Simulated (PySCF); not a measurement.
H6Al2O2, singlet, at a GFN2-xTB geometry (such geometries of metal compounds can be far from the true shape), with bond 6-1 at 1.6 times its length; PySCF with DF-B3LYP/def2-SVP.

The PySCF input:
```python
from pyscf import gto, scf, dft

mol = gto.Mole()
mol.atom = '''
    Al    1.368479    0.159659    0.003086
    Al   -1.368479   -0.159659   -0.003086
    O    -0.140818    1.207089   -0.005295
    H    -0.251657    2.157200   -0.009463
    H     2.064099    0.246815    1.372003
    H     2.493416    0.281308   -2.182132
    O     0.140818   -1.207089    0.005295
    H     0.251657   -2.157200    0.009463
    H    -2.071565   -0.235690    1.362675
    H    -2.064099   -0.246815   -1.372003
'''
mol.basis = 'def2-svp'
mol.charge = 0
mol.spin = 0
mol.verbose = 4
mol.build()

mf = dft.RKS(mol)
mf.xc = 'b3lyp'
mf.DIIS = scf.EDIIS
mf = mf.density_fit(auxbasis='def2-universal-jkfit')
mf.kernel()
mf.analyze()
```

It wrote (shortened):

```
PySCF version 2.14.0

[INPUT] verbose = 4
[INPUT] num. atoms = 10
[INPUT] num. electrons = 48
[INPUT] charge = 0
[INPUT] spin (= nelec alpha-beta = 2S) = 0
[INPUT] symmetry False subgroup None
[INPUT] Mole.unit = angstrom
[INPUT] Symbol           X                Y                Z      unit          X                Y                Z       unit  Magmom
[...]
nuclear repulsion = 225.254775194111
number of shells = 46
number of NR pGTOs = 162
number of NR cGTOs = 94
basis = def2-svp
ecp = {}

******** <class 'pyscf.df.df_jk.DFRKS'> ********
method = DFRKS
initial guess = minao
damping factor = 0
level_shift factor = 0
DIIS = <class 'pyscf.scf.diis.EDIIS'>
diis_start_cycle = 1
diis_space = 8
diis_damp = 0
SCF conv_tol = 1e-09
SCF conv_tol_grad = None
SCF max_cycles = 50
direct_scf = False
XC library pyscf.dft.libxc version 7.1.2
    S. Lehtola, C. Steigemann, M. J. T. Oliveira, and M. A. L. Marques,  SoftwareX 7, 1–5 (2018)
XC functionals = b3lyp
    P. J. Stephens, F. J. Devlin, C. F. Chabalowski, and M. J. Frisch,  J. Phys. Chem. 98, 11623 (1994)
radial grids:
    Treutler-Ahlrichs [JCP 102, 346 (1995); DOI:10.1063/1.469408] (M4) radial grids

becke partition: Becke, JCP 88, 2547 (1988); DOI:10.1063/1.454033
pruning grids: <function nwchem_prune>
grids dens level: 3
symmetrized grids: False
atomic radii adjust function: <function treutler_atomic_radii_adjust>
small_rho_cutoff = 0
Set gradient conv threshold to 3.16228e-05
Initial guess from minao.
tot grids = 125376
******** <class 'pyscf.df.df.DF'> ********
auxbasis = def2-universal-jkfit
init E= -638.838297221351
[...]
cycle= 1 E= -638.609311057353  delta_E= 0.229  |g|= 0.936  |ddm|= 2.94
[...]
cycle= 2 E= -638.381708420015  delta_E= 0.228  |g|= 1.44  |ddm|= 1.66
[...]
cycle= 3 E= -638.757079339842  delta_E= -0.375  |g|= 0.297  |ddm|= 1.28
[...]
cycle= 4 E= -638.757079339841  delta_E= 1.36e-12  |g|= 0.297  |ddm|= 4.2e-12
[...]
cycle= 5 E= -638.757079339852  delta_E= -1.07e-11  |g|= 0.297  |ddm|= 5.8e-11
[...]
cycle= 6 E= -638.757079339486  delta_E= 3.65e-10  |g|= 0.297  |ddm|= 2.23e-09
[...]
cycle= 7 E= -638.757079336022  delta_E= 3.46e-09  |g|= 0.297  |ddm|= 2.12e-08
[...]
cycle= 8 E= -638.757079339797  delta_E= -3.77e-09  |g|= 0.297  |ddm|= 2.31e-08
[...]
cycle= 9 E= -638.757079339855  delta_E= -5.74e-11  |g|= 0.297  |ddm|= 3.53e-10
[...]
cycle= 10 E= -638.722347342904  delta_E= 0.0347  |g|= 0.535  |ddm|= 0.215
[...]
cycle= 11 E= -638.728477275512  delta_E= -0.00613  |g|= 0.491  |ddm|= 0.693
[...]
cycle= 12 E= -638.772075775028  delta_E= -0.0436  |g|= 0.0604  |ddm|= 0.421
[...]
cycle= 13 E= -638.772075775073  delta_E= -4.43e-11  |g|= 0.0604  |ddm|= 4.48e-08
[...]
cycle= 14 E= -638.772075775077  delta_E= -4.09e-12  |g|= 0.0604  |ddm|= 1.04e-08
[...]
cycle= 15 E= -638.77207577506  delta_E= 1.71e-11  |g|= 0.0604  |ddm|= 2.16e-08
[...]
cycle= 16 E= -638.772075775359  delta_E= -3e-10  |g|= 0.0604  |ddm|= 3.3e-07
[...]
cycle= 17 E= -638.772075775069  delta_E= 2.91e-10  |g|= 0.0604  |ddm|= 3.22e-07
[...]
cycle= 18 E= -638.772075775074  delta_E= -4.77e-12  |g|= 0.0604  |ddm|= 4.87e-09
[...]
cycle= 19 E= -638.762176446275  delta_E= 0.0099  |g|= 0.26  |ddm|= 0.235
[...]
cycle= 20 E= -638.769227286294  delta_E= -0.00705  |g|= 0.158  |ddm|= 0.281
[...]
cycle= 21 E= -638.773328363667  delta_E= -0.0041  |g|= 0.0598  |ddm|= 0.171
[...]
cycle= 22 E= -638.773328366771  delta_E= -3.1e-09  |g|= 0.0598  |ddm|= 2.94e-07
[...]
cycle= 23 E= -638.773328367269  delta_E= -4.97e-10  |g|= 0.0598  |ddm|= 2.31e-08
[...]
cycle= 24 E= -638.773328365796  delta_E= 1.47e-09  |g|= 0.0598  |ddm|= 1.04e-07
[...]
cycle= 25 E= -638.773328365444  delta_E= 3.52e-10  |g|= 0.0598  |ddm|= 4.68e-08
[...]
cycle= 26 E= -638.773328366484  delta_E= -1.04e-09  |g|= 0.0598  |ddm|= 1.28e-07
[...]
cycle= 27 E= -638.773217874467  delta_E= 0.00011  |g|= 0.0613  |ddm|= 0.00429
[...]
cycle= 28 E= -638.771320750407  delta_E= 0.0019  |g|= 0.134  |ddm|= 0.148
[...]
cycle= 29 E= -638.773684317516  delta_E= -0.00236  |g|= 0.0597  |ddm|= 0.131
[...]
cycle= 30 E= -638.77441282416  delta_E= -0.000729  |g|= 0.0316  |ddm|= 0.0444
[...]
cycle= 31 E= -638.774412823812  delta_E= 3.48e-10  |g|= 0.0316  |ddm|= 2.07e-08
[...]
cycle= 32 E= -638.77441282381  delta_E= 1.93e-12  |g|= 0.0316  |ddm|= 3.81e-08
[...]
cycle= 33 E= -638.774412823967  delta_E= -1.57e-10  |g|= 0.0316  |ddm|= 2.07e-08
[...]
cycle= 34 E= -638.774412825615  delta_E= -1.65e-09  |g|= 0.0316  |ddm|= 9.87e-08
[...]
cycle= 35 E= -638.774412823675  delta_E= 1.94e-09  |g|= 0.0316  |ddm|= 1.18e-07
[...]
cycle= 36 E= -638.774093847364  delta_E= 0.000319  |g|= 0.0423  |ddm|= 0.043
[...]
cycle= 37 E= -638.773683714737  delta_E= 0.00041  |g|= 0.071  |ddm|= 0.0802
[...]
cycle= 38 E= -638.774490619256  delta_E= -0.000807  |g|= 0.0197  |ddm|= 0.0629
[...]
cycle= 39 E= -638.774490619235  delta_E= 2.13e-11  |g|= 0.0197  |ddm|= 2.74e-09
[...]
cycle= 40 E= -638.774490619175  delta_E= 5.96e-11  |g|= 0.0197  |ddm|= 1.85e-08
[...]
cycle= 41 E= -638.774490619216  delta_E= -4.09e-11  |g|= 0.0197  |ddm|= 4.68e-08
[...]
cycle= 42 E= -638.774490618854  delta_E= 3.62e-10  |g|= 0.0197  |ddm|= 4.77e-08
[...]
cycle= 43 E= -638.774490620018  delta_E= -1.16e-09  |g|= 0.0197  |ddm|= 1.29e-07
[...]
cycle= 44 E= -638.774448621198  delta_E= 4.2e-05  |g|= 0.0224  |ddm|= 0.00471
[...]
cycle= 45 E= -638.774449169713  delta_E= -5.49e-07  |g|= 0.0263  |ddm|= 0.0348
[...]
cycle= 46 E= -638.774353967146  delta_E= 9.52e-05  |g|= 0.0361  |ddm|= 0.0414
[...]
cycle= 47 E= -638.774593027811  delta_E= -0.000239  |g|= 0.00461  |ddm|= 0.0285
[...]
cycle= 48 E= -638.774593027424  delta_E= 3.87e-10  |g|= 0.00461  |ddm|= 1.58e-07
[...]
cycle= 49 E= -638.774593027746  delta_E= -3.22e-10  |g|= 0.00461  |ddm|= 1.49e-07
[...]
cycle= 50 E= -638.774593027731  delta_E= 1.58e-11  |g|= 0.00461  |ddm|= 9.2e-09
SCF not converged.
SCF energy = -638.774593027731
**** SCF Summaries ****
Total Energy =                        -638.774593027730589
Nuclear Repulsion Energy =             225.254775194110636
One-electron Energy =                -1332.728289560922121
Two-electron Energy =                  468.698921339080925
Two-electron Coulomb Energy =          525.538942672841927
DFT Exchange-Correlation Energy =      -56.840021333760973
HOMO-LUMO gap [eV] =                     5.551399673839925
**** MO energy ****
[...]
 ** Mulliken pop on meta-lowdin orthogonal AOs  **
 ** Mulliken pop  **
 ** Mulliken atomic charges  **
charge of    0Al =      0.65524
charge of    1Al =      0.71479
charge of    2O =     -0.67776
charge of    3H =      0.36094
charge of    4H =     -0.16393
charge of    5H =     -0.19493
charge of    6O =     -0.67776
charge of    7H =      0.36094
charge of    8H =     -0.18981
charge of    9H =     -0.18769
Dipole moment(X, Y, Z, Debye): -1.16107, -0.12721,  1.87636
```

Convergence was not reached.
